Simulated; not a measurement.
Reactions of CH6GeOSn, SMILES `O=[CH][SnH2][GeH3]`.

Program: an electronic-structure code. Geometries: PBE0-D4/def2-TZVP. ΔE: electronic, gas phase. CCSD(T)/CBS adds triple-zeta CCSD(T) − MP2 to the extrapolated MP2 energy (def2 sets, frozen cores). This one scheme is used for every species. DFT in def2-TZVPP. B3LYP here is the variant with VWN-RPA as its local correlation; programs differ in this. Elements past krypton have def2 core potentials. For Ge, Sn outer-core shells are correlated without core-valence functions, which leaves a few kJ/mol of doubt a bond. Scalar relativity is left out up to krypton. One conformer a species, not always the lowest. Close contacts that the SMILES don't draw, and that count in the energies: Cl···B 2.15 Å in `BC(F)Cl`; Cl···B 2.11 Å in `B[C](F)(Cl)[GeH3]`.

```tsv
reaction	CCSD(T)/CBS(def2) (kcal/mol)
`O=[CH][SnH2][GeH3]` → `[SnH3][CH]1[O][GeH2]1`	21.3
`O=[CH][SnH2][GeH3]` → `O=[CH][SnH3]` + `[GeH2]`	?
`O=[CH][SnH2][GeH3]` + HCl → `[Cl][SnH2][GeH3]` + `C=O`	-28.4
`O=[CH][SnH2][GeH3]` + `C1=CC1` → `[GeH3][C]1=CC1` + `O=[CH][SnH3]`	?
`O=[CH][SnH2][GeH3]` + `BC(F)Cl` → `B[C](F)(Cl)[GeH3]` + `O=[CH][SnH3]`	17.7
`O=[CH][SnH2][GeH3]` + H₂ → `O=[CH][SnH3]` + GeH₄	8.3
`O=[CH][SnH2][GeH3]` + `OB(O)S` → `O=COB(O)S` + `[GeH3][SnH3]`	-11.0
`O=[CH][SnH2][GeH3]` → `[SnH3][GeH]1[CH2][O]1`	3.9
`O=[CH][SnH2][GeH3]` + CH₃NH₂ → `C[NH][SnH2][CH]=O` + GeH₄	?
`O=[CH][SnH2][GeH3]` + H–F → `[F][SnH2][GeH3]` + `C=O`	-18.2
```

(1) Fill in the missing values. (Best estimate.)

Largest T1 diagnostic: 0.016, for `O=[CH][SnH3]`.

Results:

(1) Computed: `O=[CH][SnH2][GeH3]` → `O=[CH][SnH3]` + `[GeH2]`: +53.5 kcal/mol; `O=[CH][SnH2][GeH3]` + `C1=CC1` → `[GeH3][C]1=CC1` + `O=[CH][SnH3]`: +10.5 kcal/mol; `O=[CH][SnH2][GeH3]` + CH₃NH₂ → `C[NH][SnH2][CH]=O` + GeH₄: +13.3 kcal/mol.

Wall times of runs on species here (2 to 12 atoms): PBE0-D4/def2-TZVPP single point (21 runs), 0.05 to 7 s each; PBE0-D4/def2-TZVP relaxation (21 runs), 0.15 s to 4.6 min each; PBE0-D4/def2-TZVP vibrational analysis (17 runs), 0.15 s to 3.3 min each; CCSD(T)/def2-TZVPP single point (21 runs), 0.1 s to 12 min each. They ran on 2 to 4 threads of various AMD EPYC, Arm Neoverse and Intel Xeon processors (where recorded). Some hosts were shared, so the times are rough. The program was a development build.
